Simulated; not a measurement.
Problem. All-electron atom: Np3+ in [Rn] 5f4. Calculated with a radial shooting solver on a logarithmic mesh with Libxc functionals: Dirac Kohn-Sham, PBE, spin-unpolarised, spherical densities, finite nucleus; open shells are shared between the two j in proportion to 2j + 1; Fermi nuclear charge, rms radius 5.7436 fm. Some entries of the table are withheld. Estimate them.

| orbital | occ. | eigenvalue (eV) | <r> (bohr) |
|---|---|---|---|
| 1s1/2 | 2 | -118758.3 | 0.01344 |
| 2s1/2 | 2 | -22292.09 | 0.05562 |
| 2p1/2 | 2 | -21528.06 | 0.04494 |
| 2p3/2 | 4 | -17489.45 | 0.05531 |
| 3s1/2 | 2 | (1) | 0.1448 |
| 3p1/2 | 2 | -5312.374 | 0.1359 |
| 3p3/2 | 4 | -4379.235 | 0.1546 |
| 3d3/2 | 4 | -3813.520 | 0.1332 |
| 3d5/2 | 6 | -3625.254 | 0.1387 |
| 4s1/2 | 2 | -1470.692 | 0.3146 |
| 4p1/2 | 2 | -1310.052 | 0.3126 |
| 4p3/2 | 4 | -1065.452 | 0.3493 |
| 4d3/2 | 4 | -807.9050 | 0.3456 |
| 4d5/2 | 6 | -763.0478 | 0.3566 |
| 4f5/2 | 6 | -424.4423 | (2) |
| 4f7/2 | 8 | -412.6426 | (3) |
| 5s1/2 | 2 | -346.7413 | 0.6539 |
| 5p1/2 | 2 | -283.6990 | (4) |
| 5p3/2 | 4 | -225.0602 | (5) |
| 5d3/2 | 4 | (6) | 0.8466 |
| 5d5/2 | 6 | (7) | 0.8745 |
| 6s1/2 | 2 | -72.4958 | 1.435 |
| 6p1/2 | 2 | -54.0076 | 1.592 |
| 6p3/2 | 4 | -44.1353 | 1.809 |
| 5f5/2 | 1.71429 | -27.4346 | 1.335 |
| 5f7/2 | 2.28571 | -26.4309 | 1.369 |

Solution. 
(1) 3s1/2 eigenvalue (eV): -5665.343
(2) 4f5/2 <r> (bohr): 0.3448
(3) 4f7/2 <r> (bohr): 0.3502
(4) 5p1/2 <r> (bohr): 0.6791
(5) 5p3/2 <r> (bohr): 0.7581
(6) 5d3/2 eigenvalue (eV): -132.2791
(7) 5d5/2 eigenvalue (eV): -123.5490

Timing: the calculation behind this took 0.19 s (wall time) on one thread (processor not recorded).
